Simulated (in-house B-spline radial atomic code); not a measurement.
## Two electrons outside the [Xe] 4f14 5d10 6s2 6p6 core: the actinium ion Ac⁺

Computed with a B-spline radial code for spherical atoms: configuration interaction (CI) of the two valence electrons in the field of the frozen Dirac-Fock core, alone and with many-body perturbation theory for the core (screened one- and two-electron correlation potentials), Breit and QED terms; no-pair Dirac Hamiltonian, finite nucleus. Labels give the configuration (outer n counted up each series) and the leading LS term, or the jj pair where no LS term holds 70 %.

The lowest nd levels tend to come out too strongly bound in this method, by some 0.05 to 0.2 eV for each d electron where measurements exist, which shifts their lines and rates.

Command:
```bash
python run_mb.py task.json out
```
Settings (nuclear radius in fm, box in bohr, cutoff in hartree):
```
basis_form          3
Z                   89
core_configuration  [Xe] 4f14 5d10 6s2 6p6
rms_radius          5.66974
mass_number         227
speed_of_light      137.036
box_radius          30.0
lmax                6
intervals           65
virtual_cutoff      15842.0
```

Run time, properties included: 2.4 min on 1 thread of Arm Neoverse V1, on a shared host.

Excitation energies (cm⁻¹):

```tsv
level	purity of the LS term	CI alone	CI + MBPT + Breit + QED	Landé g of the LS mixture	measured (NIST)
7s2 1S0	0.999	0	0	-	0
6d7s 3D1	1.0	7245	4197	0.50	4740
6d7s 3D2	0.857	7577	4693	1.14	5267
6d7s 3D3	1.0	8877	6896	1.33	7427
6d7s 1D2	0.817	10838	8339	1.01	9088
6d2 3F2	0.924	17502	11859	0.69	13236
6d2 3F3	0.998	?	?	?	?
6d2 3F4	0.93	19818	15378	1.23	16757
6d2 3P0	0.938	21333	16389	-	17737
6d2 3P1	0.998	?	?	?	?
6d2 3P2	0.724	22116	18027	1.36	19203
6d2 1G4	0.929	23895	19687	1.02	20848
```

(1) Where does 6d2 3P1 lie?

(2) Where does 6d2 3F3 lie?

(3) What is the first ionisation energy?

Results:

(1) 22338 cm⁻¹ in CI alone and 17688 cm⁻¹ with all corrections; g = 1.50; measured 19015 cm⁻¹.

(2) 18645 cm⁻¹ in CI alone and 13529 cm⁻¹ with all corrections; g = 1.08; measured 14949 cm⁻¹.

(3) 11.804 eV to the 7s1/2 state of the next ion (11.13 eV from CI alone). NIST lists 11.75 ± 0.03 eV (semi-empirical).
